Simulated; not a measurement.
Reactions of `[SiH3][CH2][AlH][Br]`.

Isolated molecules relaxed with PBE0-D4/def2-TZVP; ΔE leaves out vibrations. CBS: MP2 limit from def2 TZ/QZ plus the TZ coupled-cluster correction, frozen cores. This one scheme is used for every species, atoms too. DFT in def2-TZVPP. No spin–orbit coupling; open shells (•) take unrestricted orbitals. Spin–orbit coupling would lower the free atoms: a little for Al, C, Si; clearly for Br. Bonds to Br, Ga are less sure, by a few kJ/mol each and by 10 to 20 or more in all where they break to atoms, as the def2 sets lack core-valence functions. Scalar relativity is left out up to krypton. One conformer a species, not always the lowest.

```tsv
reaction	CCSD(T)/CBS(def2) (kcal/mol)
`[SiH3][CH2][AlH][Br]` → Al• + Br• + C• + 6 H• + Si•	?
`[SiH3][CH2][AlH][Br]` + `[SiH3][GaH][SH]` → `[SiH3][S][GaH][SiH3]` + `[CH3][AlH][Br]`	-12.1
`[SiH3][CH2][AlH][Br]` → `[AlH][Br]`• + `[CH2][SiH3]`•	?
`[SiH3][CH2][AlH][Br]` + `OC1=CS1` → `[SiH3]OC1=CS1` + `[CH3][AlH][Br]`	-19.7
`[SiH3][CH2][AlH][Br]` + `C=N` → `N=[CH][AlH][CH2][SiH3]` + HBr	43.8
`[SiH3][CH2][AlH][Br]` + `CNBF` → `CNB[SiH3]` + `F[CH2][AlH][Br]`	67.4
`[SiH3][CH2][AlH][Br]` + `O[SiH3]` → `[SiH3][O][AlH][Br]` + `C[SiH3]`	?
`[SiH3][CH2][AlH][Br]` → `[SiH3][AlH][Br]` + `[CH2]` (triplet)	116.2
`[SiH3][CH2][AlH][Br]` + NH₃ → `[NH2][AlH][Br]` + `C[SiH3]`	-19.6
`[SiH3][CH2][AlH][Br]` → `[CH3][AlH][Br]` + `[SiH2]`	58.9
```

(1) Fill in the missing values. (An estimate is asked.)

Largest T1 diagnostic: 0.018, for Al•.

Answers

(1) The program gave: `[SiH3][CH2][AlH][Br]` → Al• + Br• + C• + 6 H• + Si•: +756.4 kcal/mol; `[SiH3][CH2][AlH][Br]` → `[AlH][Br]`• + `[CH2][SiH3]`•: +87.0 kcal/mol; `[SiH3][CH2][AlH][Br]` + `O[SiH3]` → `[SiH3][O][AlH][Br]` + `C[SiH3]`: -35.5 kcal/mol.

Wall-clock times of runs on species here (2 to 13 atoms): PBE0-D4/def2-TZVPP single point (22 runs), 0.25 to 4.4 s each; PBE0-D4/def2-TZVP vibrational analysis (19 runs), 0.9 s to 3.5 min each. They ran on 2 to 4 threads of various AMD EPYC, Arm Neoverse and Intel Xeon processors (where recorded). Some hosts were shared with other jobs. The program was a development build.
